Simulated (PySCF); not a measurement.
Method: B3LYP-D3(BJ)/def2-TZVP // TPSS-D3(BJ)/def2-SVP (PySCF). Gas-phase values, no solvent. One relaxed conformer stands for a flexible species; it need not be the lowest. B3LYP has the VWN-RPA correlation part, as in Gaussian. 

Reference species: [Ta(OH)3(CH3)2] (neutral, multiplicity 1).

| Property | Result |
|---|---|
| LUMO | -0.81 eV |
| mean distance from the central atom to its bonded neighbours | 2.033 Å |
| charge on the central atom (Mulliken) | 1.42 e |
| HOMO | -6.99 eV |

Changed species: [Ta(OH)5] (0 of 5 OH replaced by CH3; the reference has 2 of 5 OH replaced by CH3).

What does the change do to the LUMO, mean distance from the central atom to its bonded neighbours, charge on the central atom (Mulliken) and HOMO?

the LUMO falls by 0.38 eV, to -1.19 eV; the mean distance from the central atom to its bonded neighbours decreases by 0.095 Å, to 1.938 Å; the charge on the central atom (Mulliken) rises by 0.16 e, to 1.58 e; the HOMO falls by 1.31 eV, to -8.30 eV.
